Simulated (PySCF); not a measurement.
Members of one series of related molecules.

All values: wB97X-D/def2-SVPD (PySCF) at PBE0-D3(BJ)/def2-SVP geometries, gas phase, one conformer each. Core orbitals are frozen in the response; Δα² is half the sum of the squared differences of the principal polarisabilities. The calculation is non-relativistic, for bromine too.

(1) Rank by dipole moment, lowest first.
A. `[OH:1][B:2]([OH:3])[c:4]1[cH:5][cH:6][c:7]([Br:8])[cH:9][cH:10]1` with H–O1–B2–O3 1°, O1–B2–O3–H 1° (4-bromophenylboronic acid)
B. `[NH2:1][c:2]1[cH:3][cH:4][c:5]([B:6]([OH:7])[OH:8])[cH:9][cH:10]1` with C5–B6–O7–H 180°, C5–B6–O8–H 179°
C. `[OH:1][B:2]([OH:3])[c:4]1[cH:5][cH:6][c:7]([SH:8])[cH:9][cH:10]1` with H–O1–B2–O3 176°, O1–B2–O3–H -1°, C6–C7–S8–H -179°
D. `[CH3:1][c:2]1[cH:3][cH:4][c:5]([B:6]([OH:7])[OH:8])[cH:9][cH:10]1` with C5–B6–O7–H 180°, C5–B6–O8–H -1°

(2) Rank by HOMO energy, highest first.
A. `NC1=CC=C(B(O)O)C=C1`
B. `OB(O)C1=CC=C(S)C=C1`
C. `Cc1ccc(B(O)O)cc1`

(3) Rank by HOMO–LUMO gap, lowest first.
A. `Cc1ccc(B(O)O)cc1`
B. `OB(O)c1ccc(S)cc1`
C. `OB(O)c1ccc(Br)cc1`

Answers

(1) C (0.51 D), B (0.85 D), D (1.54 D), A (4.23 D).

(2) A (-7.58 eV), B (-8.25 eV), C (-8.83 eV).

(3) B (8.89 eV), C (9.35 eV), A (9.71 eV).

All values together:

| SMILES | formula | μ (D) | HOMO (eV) | LUMO (eV) | α (Å³) | Δα (Å³) | electrons | α per electron (Å³) | ΔSCF removal energy (eV) |
| --- | --- | --- | --- | --- | --- | --- | --- | --- | --- |
| OB(O)c1ccc(S)cc1 | C6H7BO2S | 0.51 | -8.25 | 0.64 | 16.92 | 12.32 | 80 | 0.212 | 8.38 |
| Nc1ccc(B(O)O)cc1 | C6H8BNO2 | 0.85 | -7.58 | 1.32 | 15.30 | 11.16 | 72 | 0.212 | 7.66 |
| Cc1ccc(B(O)O)cc1 | C7H9BO2 | 1.54 | -8.83 | 0.88 | 15.29 | 9.72 | 72 | 0.212 | 8.87 |
| OB(O)c1ccc(Br)cc1 | C6H6BBrO2 | 4.23 | -8.73 | 0.62 | 16.88 | 12.46 | 98 | 0.172 | 8.81 |

Conformers: `[OH:1][B:2]([OH:3])[c:4]1[cH:5][cH:6][c:7]([SH:8])[cH:9][cH:10]1` with H–O1–B2–O3 176°, O1–B2–O3–H -1°, C6–C7–S8–H -179°; `[NH2:1][c:2]1[cH:3][cH:4][c:5]([B:6]([OH:7])[OH:8])[cH:9][cH:10]1` with C5–B6–O7–H 180°, C5–B6–O8–H 179°; `[CH3:1][c:2]1[cH:3][cH:4][c:5]([B:6]([OH:7])[OH:8])[cH:9][cH:10]1` with C5–B6–O7–H 180°, C5–B6–O8–H -1°; `[OH:1][B:2]([OH:3])[c:4]1[cH:5][cH:6][c:7]([Br:8])[cH:9][cH:10]1` with H–O1–B2–O3 1°, O1–B2–O3–H 1°.

Timing: 4 timed runs behind this (TDDFT wB97X-D/def2-SVPD; inputs of 16 to 19 atoms) took 1.9 to 3 min of wall time each, on one thread of AMD EPYC 9R45 or Intel Xeon 6975P-C. The hosts were shared, so the times are rough.
